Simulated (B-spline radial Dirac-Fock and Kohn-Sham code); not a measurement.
**Electron momentum distribution of Rn⁶⁺: Compton profiles**

System: radon as Rn⁶⁺, configuration 1s2 2s2 2p6 3s2 3p6 3d10 4s2 4p6 4d10 4f14 5s2 5p6 5d10 6s2, inside a Watson sphere of charge -6 and radius 2.7 Å (a model of the Madelung potential; inside it an electron's potential energy is raised by 32.0 eV).

Method: the impulse approximation on Dirac-Fock densities. Computed with a B-spline atomic structure program. pz is in atomic units of momentum; subshell profiles are per electron, for a selection of subshells; open shells are spread over both j values by their weights.

| pz | J total | J 1s1/2 | J 4f7/2 | J 5d3/2 | J 6s1/2 |
| --- | --- | --- | --- | --- | --- |
| 0 | 7.790 | 0.00824 | 0.0550 | 0.174 | 0.622 |
| 0.1 | 7.763 | 0.00824 | 0.0550 | 0.174 | 0.610 |
| 0.2 | 7.685 | 0.00824 | 0.0550 | 0.174 | 0.575 |
| 0.3 | 7.565 | 0.00824 | 0.0550 | 0.174 | 0.521 |
| 0.4 | 7.412 | 0.00823 | 0.0550 | 0.174 | 0.455 |
| 0.5 | 7.242 | 0.00823 | 0.0550 | 0.174 | 0.382 |
| 0.6 | 7.065 | 0.00823 | 0.0550 | 0.174 | 0.310 |
| 0.8 | 6.730 | 0.00823 | 0.0550 | 0.173 | 0.187 |
| 1 | 6.447 | 0.00823 | 0.0550 | 0.172 | 0.108 |
| 1.2 | 6.204 | 0.00823 | 0.0550 | 0.168 | 0.0700 |
| 1.4 | 5.969 | 0.00823 | 0.0550 | 0.163 | 0.0587 |
| 1.6 | 5.713 | 0.00823 | 0.0550 | 0.154 | 0.0575 |
| 1.8 | 5.424 | 0.00823 | 0.0550 | 0.143 | 0.0565 |
| 2 | 5.108 | 0.00822 | 0.0550 | 0.130 | 0.0519 |
| 2.5 | 4.300 | 0.00822 | 0.0548 | 0.0930 | 0.0305 |
| 3 | 3.628 | 0.00821 | 0.0545 | 0.0585 | 0.0135 |
| 4 | 2.834 | 0.00819 | 0.0527 | 0.0179 | 0.00587 |
| 5 | 2.404 | 0.00817 | 0.0488 | 0.00663 | 0.00528 |
| 7 | 1.703 | 0.00811 | 0.0364 | 0.00519 | 0.00144 |
| 10 | 0.9809 | 0.00797 | 0.0182 | 0.00214 | 0.000633 |
| 15 | 0.4833 | 0.00766 | 0.00441 | 0.000355 | 0.000180 |
| 20 | 0.2741 | 0.00725 | 0.00102 | 0.000319 | 5.89e-05 |
| 30 | 0.1083 | 0.00625 | 6.79e-05 | 0.000116 | 3.26e-05 |
| 40 | 0.05131 | 0.00516 | 6.60e-06 | 2.86e-05 | 6.46e-06 |
| 60 | 0.01664 | 0.00322 | < 1e-6 | 2.16e-06 | 1.80e-06 |
| 100 | 0.003742 | 0.00114 | < 1e-6 | < 1e-6 | < 1e-6 |

J(0) = 7.790. The 6s1/2 subshell gives the largest part, 16 %.

Mean momentum ⟨p⟩ by subshell (a.u.): 1s1/2 98.3, 2s1/2 35.0, 2p1/2 45.7, 2p3/2 38.2, 3s1/2 17.5, 3p1/2 20.9, 3p3/2 18.6, 3d3/2 22.4, 3d5/2 21.7, 4s1/2 9.24, 4p1/2 10.4, 4p3/2 9.46, 4d3/2 10.6, 4d5/2 10.3, 4f5/2 11.0, 4f7/2 10.9, 5s1/2 4.32, 5p1/2 4.60, 5p3/2 4.17, 5d3/2 4.14, 5d5/2 4.00, 6s1/2 1.92.
